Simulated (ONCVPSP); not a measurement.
## Logarithmic derivatives: californium (Cf), ONCV

ONCVPSP 4.0.1 input, shortened (lines: element, Z, core and valence counts, functional; n l f; lmax; l rc ep ncon nbas qcut; lloc lpopt rc5 dvloc0; l nproj debl; icmod fcfact rcfact), PW91, scalar-relativistic:

```
  Cf 98.00   13    5  -109134      upf
    1    0    2.00
    2    0    2.00
    2    1    6.00
    3    0    2.00
    3    1    6.00
    3    2   10.00
    4    0    2.00
    4    1    6.00
    4    2   10.00
    4    3   14.00
    5    0    2.00
    5    1    6.00
    5    2   10.00
    5    3    9.00
    6    0    2.00
    6    1    6.00
    6    2    1.00
    7    0    2.00
    3
    0    1.85    0.00    4    7    5.60
    1    2.20    0.00    4    7    5.70
    2    3.70    0.00    5   10    3.60
    3    1.15    0.00    4    7   11.10
    4    5    0.70   -1.00
    0    3    2.10
    1    3    1.50
    2    3    1.90
    3    3    3.20
    0    0.00    0.00
```

The phase is arctan(r·R′/R) of the radial function R(r), unwrapped; energies in Ha, scanned from -4 to 5 Ha. A pole is an energy at which the radial function vanishes at the test radius. The pseudo phase is shifted by a multiple of π to meet the all-electron one at the reference energy, and phase errors are pseudo minus all-electron; the curves can meet again beyond the range given. Levels narrower than the energy grid can be missing from the lists of poles.

**Question.** For each channel, where are the poles, and over which energies does the pseudopotential scatter like the atom?

**Answer.**

| channel | radius (bohr) | reference energy (Ha) | poles, all-electron | poles, pseudo | unbroken range about the reference energy with phases within 0.05 rad | phase error 1 Ha above the reference energy (rad) |
| --- | --- | --- | --- | --- | --- | --- |
| s | 1.87 | -0.17 | -1.60 | -1.60 | the whole range | +0.000 |
| p | 2.23 | -1.00 | -0.49 | -0.49 | the whole range | +0.000 |
| d | 3.75 | -0.07 | 0.10, 1.71, 4.35 | 0.08, 0.38, 1.71, 4.36 | below 0.1 | -3.059 |
| f | 1.17 | -0.31 | 2.51 | 2.51 | the whole range | -0.000 |

Note: ghosts flagged at negative energy: s at -915.4 eV, p at -448.7 eV; GHOST(+) flagged for d at 10.1 eV, s at 173.7 eV, f at 281.3 eV. A true bound ghost makes a file unfit for plane-wave use.

Phases in the p channel:

| E (Ha) | all-electron | pseudo |
| --- | --- | --- |
| -3.98 | 1.348 | 1.348 |
| -3.74 | 1.336 | 1.336 |
| -3.50 | 1.321 | 1.321 |
| -3.26 | 1.303 | 1.303 |
| -3.02 | 1.281 | 1.281 |
| -2.78 | 1.252 | 1.252 |
| -2.54 | 1.213 | 1.213 |
| -2.30 | 1.156 | 1.156 |
| -2.06 | 1.064 | 1.064 |
| -1.82 | 0.890 | 0.890 |
| -1.58 | 0.468 | 0.468 |
| -1.34 | -0.474 | -0.473 |
| -1.10 | -1.136 | -1.136 |
| -0.86 | -1.394 | -1.394 |
| -0.62 | -1.522 | -1.522 |
| -0.38 | -1.604 | -1.604 |
| -0.14 | -1.667 | -1.667 |
| 0.10 | -1.723 | -1.723 |
| 0.34 | -1.780 | -1.780 |
| 0.58 | -1.847 | -1.847 |
| 0.82 | -1.933 | -1.933 |
| 1.06 | -2.058 | -2.058 |
| 1.30 | -2.267 | -2.267 |
| 1.54 | -2.654 | -2.654 |
| 1.78 | -3.277 | -3.277 |
| 2.02 | -3.832 | -3.832 |
| 2.26 | -4.142 | -4.142 |
| 2.50 | -4.311 | -4.311 |
| 2.74 | -4.413 | -4.413 |
| 2.98 | -4.481 | -4.481 |
| 3.22 | -4.531 | -4.531 |
| 3.46 | -4.568 | -4.568 |
| 3.70 | -4.598 | -4.598 |
| 3.94 | -4.622 | -4.622 |
| 4.18 | -4.643 | -4.643 |
| 4.42 | -4.661 | -4.662 |
| 4.66 | -4.678 | -4.678 |
| 4.90 | -4.693 | -4.693 |

Timing: the ONCVPSP run behind this took 9.2 s of wall time on one thread (processor not recorded).
